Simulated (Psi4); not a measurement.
C₂ClO₂Pt, charge +1, singlet, geometry from GFN2-xTB (such geometries of metal compounds can be far from the true shape) (the multiplicity is a formal guess) (core potentials on Pt), with bond 5-6 at 3.0 times its length.

Here is a job for Psi4.
```
memory 2 GB

molecule mol {
1 1
  Pt   -0.100349   -0.078233    0.007090
  Cl   -1.702310   -1.327132    0.120268
  O     0.411658    2.551488   -1.398420
  C     0.315076    1.582711   -0.843089
  O     4.704992   -0.349477    2.133944
  C     1.679659   -0.027603    0.702162
}

set basis def2-svp
set reference rhf
set stability_analysis check
set scf_type pk

energy('scf')
print_variables()
```

Problem. What does this run give for the total energy, number of basis functions, nuclear repulsion energy?

Solution. 
The total energy comes out as -802.383985 Ha and the number of basis functions is 106. The nuclear repulsion energy comes out as 289.0225 Eh. Closed-shell RHF can't properly describe the C–O bond (5-6) once it is pulled this far apart, so the total energy is that of a forced closed-shell state, not a sound ground-state energy.

Problem. Roughly what does it cost on one core?

Solution. roughly 30 core-seconds.
